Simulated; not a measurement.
Reaction (substitution at a C–C bond): `BCC(N)(F)F` + NH₃ → `NC(N)(F)F` + `BC`

Gas-phase electronic energies from the program, PBE0-D4/def2-TZVP geometries. CBS: MP2 limit from def2 TZ/QZ plus the TZ coupled-cluster correction, frozen cores. This one scheme is used for every species. Functionals use def2-TZVPP. B3LYP here is the variant with VWN-RPA as its local correlation; programs differ in this. One conformer a species, not always the lowest.

```csv
level,ΔE (kcal/mol),difference from CCSD(T)/CBS
PBE-D4,-6.2,-2.3
PBE0-D4,-6.2,-2.3
B3LYP-D4,-6.0,-2.1
ωB97X-V,-5.9,-2.0
PBE,-6.9,-3.0
PBE0,-6.8,-2.9
B3LYP,-7.0,-3.1
HF/def2-TZVPP,-7.0,-3.1
MP2/def2-TZVPP,-4.8,-0.9
SCS-MP2/def2-TZVPP,-4.9,-1.0
CCSD/def2-TZVPP,-4.9,-1.0
HF/def2-QZVPP,-6.8,-2.9
MP2/def2-QZVPP,-4.3,-0.4
SCS-MP2/def2-QZVPP,-4.4,-0.5
HF/CBS(def2),-6.7,-2.8
CCSD/CBS(def2),-4.1,-0.2
CCSD(T)/CBS,-3.9,0
```

Largest T1 diagnostic among the species: 0.011.

The D4 term adds +1.0 kcal/mol with B3LYP and +0.6 kcal/mol with PBE0; it sums over pairs of atoms, weighted by their polarisabilities, and B3LYP, whose exchange is more repulsive, gets the larger term. In def2-TZVPP, CCSD(T) changes the Hartree–Fock value by +2.3 kcal/mol (the triples alone add +0.2 kcal/mol) and MP2 changes it by +2.2 kcal/mol.

CCSD(T)/CBS has its own doubt, a few kJ/mol and more with outer-core shells, so smaller differences from it don't rank the levels.

Wall-clock times of runs on species here (4 to 12 atoms): PBE0-D4/def2-TZVPP single point (4 runs), 0.46 to 2.7 s each; wB97X-V/def2-TZVPP single point (4 runs), 1.9 to 6 s each; PBE0-D4/def2-TZVP relaxation (4 runs), 2.4 to 39 s each; CCSD(T)/def2-TZVPP single point (4 runs), 1.6 s to 3.5 min each. They ran on 2 to 4 threads of various AMD EPYC processors (where recorded). Some hosts were shared, so the times are rough. The program was a development build.
